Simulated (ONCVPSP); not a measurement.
Reading a pseudo-wave (astatine)

Columns: radius, all-electron u(r) and pseudo u(r) of the 5p shell (level -116.79 eV) of astatine in the configuration [Kr] 4d10 4f14 5s2 5p6 5d10 6s2 6p5; revPBE, scalar-relativistic, ONCV scheme, ONCVPSP 4.0.1.

```tsv
r (bohr)	all-electron	pseudo
0.078	0.1692	0.0286
0.155	0.3388	0.1094
0.232	-0.3983	0.2344
0.310	-0.7043	0.3930
0.388	-0.4498	0.5686
0.465	0.0430	0.7424
0.542	0.5331	0.9008
0.620	0.9120	1.0315
0.698	1.1454	1.1221
0.775	1.2492	1.1675
0.852	1.2572	1.1697
0.930	1.1989	1.1320
1.008	1.1009	1.0611
1.085	0.9849	0.9668
1.162	0.8636	0.8579
1.240	0.7439	0.7430
1.318	0.6329	0.6327
1.395	0.5343	0.5341
1.472	0.4476	0.4475
1.550	0.3716	0.3715
1.628	0.3069	0.3068
1.705	0.2530	0.2529
1.782	0.2077	0.2077
1.860	0.1696	0.1696
1.938	0.1382	0.1381
2.015	0.1126	0.1125
```

(1) How many radial nodes do the two functions have?

(2) At about which radius was the pseudo-wave matched?

(3) Where does each function peak?

(4) Is the pseudo-wave norm-conserving?

Answers

(1) The all-electron 5p function has n − l − 1 = 3 (the table is too coarse to show those close to the nucleus); the pseudo-wave has 0, since the states of the same l below it are removed with the core.

(2) 1.35 bohr, where the columns begin to agree (steps of 0.08 bohr).

(3) Outermost all-electron maximum near 0.85 bohr, pseudo maximum near 0.85 bohr (to the table’s step).

(4) Yes: the ONCV scheme keeps the norm inside the radius equal to the all-electron one, which fixes the energy derivative of the logarithmic derivative at the level.

The ONCVPSP run behind this took 4.9 s on one thread (processor not recorded).
